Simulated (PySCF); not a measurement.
## `[CH3][Ge@@H]1[CH2]C(=O)[C@H](F)[CH2]1`, C5H9FGeO

Molfile (atoms numbered from 1):
```
C5H9FGeO
     RDKit          3D

 17 17  0  0  0  0  0  0  0  0999 V2000
    2.3489    0.0842   -0.5384 C   0  0  0  0  0  0  0  0  0  0  0  0
    0.8096   -0.4065    0.6003 Ge  0  0  2  0  0  4  0  0  0  0  0  0
   -0.5976   -1.4303   -0.3906 C   0  0  0  0  0  0  0  0  0  0  0  0
   -1.7969   -0.5920   -0.1096 C   0  0  0  0  0  0  0  0  0  0  0  0
   -2.8729   -0.9815    0.2589 O   0  0  0  0  0  0  0  0  0  0  0  0
   -1.4325    0.8919   -0.1677 C   0  0  2  0  0  0  0  0  0  0  0  0
   -0.7357    1.1317   -1.3459 F   0  0  0  0  0  0  0  0  0  0  0  0
   -0.4532    1.1028    0.9724 C   0  0  0  0  0  0  0  0  0  0  0  0
    3.0122    0.7626   -0.0107 H   0  0  0  0  0  0  0  0  0  0  0  0
    1.9884    0.5772   -1.4366 H   0  0  0  0  0  0  0  0  0  0  0  0
    2.9143   -0.7978   -0.8236 H   0  0  0  0  0  0  0  0  0  0  0  0
    1.2412   -1.1209    1.8654 H   0  0  0  0  0  0  0  0  0  0  0  0
   -0.7673   -2.4653   -0.1070 H   0  0  0  0  0  0  0  0  0  0  0  0
   -0.3715   -1.3866   -1.4555 H   0  0  0  0  0  0  0  0  0  0  0  0
   -2.3084    1.5466   -0.1654 H   0  0  0  0  0  0  0  0  0  0  0  0
   -0.9661    0.9964    1.9259 H   0  0  0  0  0  0  0  0  0  0  0  0
   -0.0194    2.0996    0.9182 H   0  0  0  0  0  0  0  0  0  0  0  0
  1  2  1  0
  2  3  1  0
  3  4  1  0
  4  5  2  0
  4  6  1  0
  6  7  1  0
  6  8  1  0
  8  2  1  0
  1  9  1  0
  1 10  1  0
  1 11  1  0
  2 12  1  1
  3 13  1  0
  3 14  1  0
  6 15  1  1
  8 16  1  0
  8 17  1  0
M  END
```

Level of theory: PySCF, TDDFT PBE0/def2-SVPD circular dichroism and optical rotation, one conformer, gas phase. Geometry: GFN2-xTB.

The calculation is non-relativistic, which matters for the atoms heavier than Zn. States above about 7.3 eV (minus the energy of the highest occupied orbital) lie near or above the ionisation threshold and depend on the basis.

Stereocentres: Ge2 R, C6 S.

Problem. What is the specific rotation at 633, 589.3, 546, 436, 405, 365, 355 nm?

Solution. [α] in deg dm⁻¹ (g/mL)⁻¹:
```tsv
λ (nm)	origin-invariant length gauge	modified velocity gauge	length gauge (centre of mass)	isotropic polarisability (au)
633	-231.4	-237.0	-231.4	91.5
589.3	-282.1	-289.1	-282.2	91.8
546	-353.0	-361.7	-353.0	92.3
436	-767.3	-787.1	-767.5	94.1
405	-1054.6	-1082.5	-1054.8	95.0
365	-1836.1	-1886.7	-1836.4	96.5
355	-2202.4	-2263.9	-2202.8	97.0
```

Problem. And for the mirror image at 589.3 nm?

Solution. +282.1 deg dm⁻¹ (g/mL)⁻¹ (origin-invariant length gauge): the same size and the opposite sign.

Problem. What is the molar rotation [Φ] = [α]·M/100 of the geometry above at 589.3 nm?

Solution. With M = 176.75 g/mol, -498.7 deg cm² dmol⁻¹ (origin-invariant length gauge).

The first excitation lies at 4.23 eV (293 nm) with R = -24.3 × 10⁻⁴⁰ esu² cm² (velocity form).

Time and hardware: the PySCF run behind this (17 atoms in its input) took 2.4 min on one thread of Arm Neoverse V1, with a peak memory of 1.1 GiB. The host was shared, so the time is rough.
